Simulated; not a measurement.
`[SnH3][CH2]C1=CC1` + ethanol → `CC[O][SnH3]` + `CC1=CC1`  (ligand exchange at the Sn–C bond)

Isolated molecules relaxed with PBE0-D4/def2-TZVP; ΔE leaves out vibrations. CCSD(T)/CBS is the MP2 limit (def2-TZVPP, def2-QZVPP) plus CCSD(T) − MP2 in def2-TZVPP, frozen cores. DFT in def2-TZVPP. def2 core potentials past Kr. For Sn outer-core shells are correlated without core-valence functions, which leaves a few kJ/mol of doubt a bond. Each species was taken in one conformer, which may not be the lowest.

`[SnH3][CH2]C1=CC1`:

Cartesian coordinates in Å:
```
Sn -0.616 1.904 -0.578
C 0.963 0.604 0.146
C 0.504 -0.776 0.146
C 0.430 -1.959 -0.370
C -0.400 -1.738 0.857
H -0.033 3.511 -0.609
H -1.966 1.806 0.460
H -1.051 1.409 -2.151
H 1.831 0.749 -0.500
H 1.202 0.948 1.154
H 0.706 -2.663 -1.135
H -0.085 -2.160 1.814
H -1.484 -1.634 0.767
```

`CCO`:

Cartesian coordinates in Å:
```
C -0.802 0.061 0.433
C 0.383 0.270 -0.485
O 1.569 -0.321 0.007
H -1.687 0.573 0.046
H -0.587 0.447 1.432
H -1.047 -1.002 0.523
H 0.606 1.335 -0.579
H 0.152 -0.101 -1.493
H 1.413 -1.262 0.116
```

`CC[O][SnH3]`:

```xyz
12

C     0.056   -0.317   -1.993
C     0.434    0.068   -0.582
O    -0.651   -0.200    0.274
Sn   -0.470    0.193    2.193
H    -0.816    0.252   -2.321
H     0.882   -0.118   -2.682
H    -0.190   -1.380   -2.042
H     0.706    1.136   -0.553
H     1.329   -0.495   -0.274
H     0.830   -0.745    2.789
H    -1.973   -0.254    2.845
H    -0.136    1.862    2.346
```

`CC1=CC1`:

```xyz
10

C     0.756   -1.239   -0.262
C    -0.096   -0.054   -0.124
C    -1.107    0.668   -0.471
C    -0.282    1.212    0.656
H     0.406   -1.897   -1.059
H     1.787   -0.944   -0.476
H     0.778   -1.803    0.676
H    -1.965    0.832   -1.100
H     0.385    2.058    0.481
H    -0.663    1.166    1.679
```

(1) Is it downhill or uphill in electronic energy at CCSD(T)/CBS, and by how much? (An estimate is asked.)

(2) What do these levels give: PBE-D4, ωB97M-V, B2PLYP, PBE0, MP2/def2-TZVPP, CCSD(T)/def2-TZVPP? (Estimate.)

Largest T1 diagnostic among the species: 0.013.

Answers

(1) Computed: Downhill: ΔE = -0.31 eV.

(2) The calculation gave: PBE-D4 -0.26, ωB97M-V -0.31, B2PLYP -0.35, PBE0 -0.26, MP2/def2-TZVPP -0.24, CCSD(T)/def2-TZVPP -0.27 eV.

In def2-TZVPP, CCSD(T) changes the Hartree–Fock value by +0.17 eV (the triples alone add +0.01 eV) and MP2 changes it by +0.20 eV. The D4 term adds +0.04 eV with B3LYP and +0.02 eV with PBE0; it sums over pairs of atoms, weighted by their polarisabilities, and B3LYP, whose exchange is more repulsive, gets the larger term.

B3LYP here is the variant with VWN-RPA as its local correlation; programs differ in this.

Wall times of runs on species here (9 to 13 atoms): PBE0-D4/def2-TZVPP single point (4 runs), 1.8 to 4.1 s each on 2 to 4 threads, plus one NVIDIA H100 GPU for one of the runs; B97M-V/def2-TZVPP single point (3 runs), 4.4 to 12 s each on 2 to 4 threads; MP2/def2-QZVPP single point (4 runs), 4.6 to 33 s each on 2 to 4 threads, plus one NVIDIA H100 GPU for one of the runs; PBE0-D4/def2-TZVP vibrational analysis (3 runs), 58 s to 2.9 min each on 2 to 4 threads. They ran on various AMD EPYC and Arm Neoverse processors (where recorded). Some hosts and some GPUs were shared, so the times are rough. The program was a development build.
